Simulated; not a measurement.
Molecule: AsH, charge 0, multiplicity 3. SMILES: [AsH]
Geometry: optimised at B3LYP-D3(BJ)/def2-TZVP.

Computed values are from the program. Conventions: valence correlation only, UHF/UKS for unpaired electrons, spin-orbit terms neglected. The frozen core is the preceding noble-gas configuration, with the filled d and f shells of earlier blocks. No relativistic terms. Basis-set limits of correlation are two-point, X^-3; Hartree-Fock from the larger set (for Q and 5 zeta extrapolated as (X+1)exp(-9√X)).

### Question
What is the total energy at CCSD(T)/CBS(cc-pVQZ,cc-pV5Z)?

### Answer
-2234.9417 Eh.

### Question
What is the vertical electron affinity (to the doublet; negative means unbound) at CCSD(T)/CBS(aug-cc-pVTZ,aug-cc-pVQZ)?

### Answer
1.05 eV.

### Question
What is the dipole moment at CCSD(T)/aug-cc-pVDZ?

### Answer
0.17 D.

### Question
What is the zero-point energy at B3LYP-D3(BJ)/def2-TZVP, harmonic?

### Answer
3.1 kcal/mol.

### Question
What is the T1 diagnostic at CCSD/cc-pV5Z?

### Answer
0.015.
